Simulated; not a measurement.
Ionisation ladder of radium, from Ra22+ to Ra43+. Each ion is in the ground configuration listed by NIST, and IE = E(next ion) - E(this ion). Method: scalar-relativistic Kohn-Sham, PBEsol, spin-polarised, spherical densities, finite nucleus; open shells are filled with parallel spins first (spin-orbit coupling, left out, can overturn this in heavy ions); Fermi nuclear charge, rms radius 5.7211 fm; computed with a radial shooting solver on a logarithmic mesh with Libxc functionals.

species,configuration,E (hartree),"IE, Delta-SCF (eV)",-e(HOMO) (eV),HOMO,<r> HOMO (bohr),"IE, NIST (eV)",kind,error (eV)
Ra22+,[Kr] 4d10 4f14 5s2 5p4,-24773.2027,622.20,608.35,5p down,0.747,630,theory,-7.8
Ra23+,[Kr] 4d10 4f14 5s2 5p3,-24750.3371,658.45,644.00,5p up,0.741,660,theory,-1.6
Ra24+,[Kr] 4d10 4f14 5s2 5p2,-24726.1397,688.25,673.84,5p up,0.735,740,theory,-51.7
Ra25+,[Kr] 4d10 4f14 5s2 5p1,-24700.8469,717.91,703.61,5p up,0.729,770,theory,-52.1
Ra26+,[Kr] 4d10 4f14 5s2,-24674.4640,848.16,832.61,5s,0.669,860,theory,-11.8
Ra27+,[Kr] 4d10 4f14 5s1,-24643.2946,883.55,867.86,5s up,0.665,900,theory,-16.5
Ra28+,[Kr] 4d10 4f14,-24610.8248,1026.7,998.79,4f,0.369,970,theory,+56.7
Ra29+,[Kr] 4d10 4f13,-24573.0943,1083.8,1055.3,4f down,0.365,1040,theory,+43.8
Ra30+,[Kr] 4d10 4f12,-24533.2669,1141.9,1112.9,4f down,0.360,1110,theory,+31.9
Ra31+,[Kr] 4d10 4f11,-24491.3041,1201.0,1171.6,4f down,0.356,1180,theory,+21.0
Ra32+,[Kr] 4d10 4f10,-24447.1683,1261.1,1231.2,4f down,0.352,1250,theory,+11.1
Ra33+,[Kr] 4d10 4f9,-24400.8229,1322.2,1291.9,4f down,0.348,1320,theory,+2.2
Ra34+,[Kr] 4d10 4f8,-24352.2322,1384.3,1353.5,4f down,0.344,1390,theory,-5.7
Ra35+,[Kr] 4d10 4f7,-24301.3615,1462.7,1431.0,4f up,0.339,1460,theory,+2.7
Ra36+,[Kr] 4d10 4f6,-24247.6078,1527.7,1495.5,4f up,0.336,1530,theory,-2.3
Ra37+,[Kr] 4d10 4f5,-24191.4661,1593.6,1561.0,4f up,0.332,1610,theory,-16.4
Ra38+,[Kr] 4d10 4f4,-24132.9007,1660.5,1627.4,4f up,0.329,1680,theory,-19.5
Ra39+,[Kr] 4d10 4f3,-24071.8769,1728.4,1694.8,4f up,0.326,1750,theory,-21.6
Ra40+,[Kr] 4d10 4f2,-24008.3604,1797.1,1763.1,4f up,0.322,1820,theory,-22.9
Ra41+,[Kr] 4d10 4f1,-23942.3180,1866.7,1832.3,4f up,0.319,1880,theory,-13.3
Ra42+,[Kr] 4d10,-23873.7177,2226.7,2195.5,4d,0.340,2208,theory,+18.7
Ra43+,[Kr] 4d9,-23791.8896,2292.4,2261.0,4d down,0.338,2271,theory,+21.4

Reference values: NIST Atomic Spectra Database (exp. = measured, semi-emp. = semi-empirical, theory = theoretical value adopted there). The ionisation energy per charge of the ion left behind rises most, in proportion, at Ra42+ ([Kr] 4d10), from 44.445 to 51.783 eV. Open shells are spherical and high-spin; term and fine-structure splittings are not resolved. Spin-orbit splitting is averaged out at the scalar-relativistic level.

Timing: 23 timed runs behind this needed 0.18 to 0.28 s of wall time each (median 0.21 s), on one thread (processor not recorded).
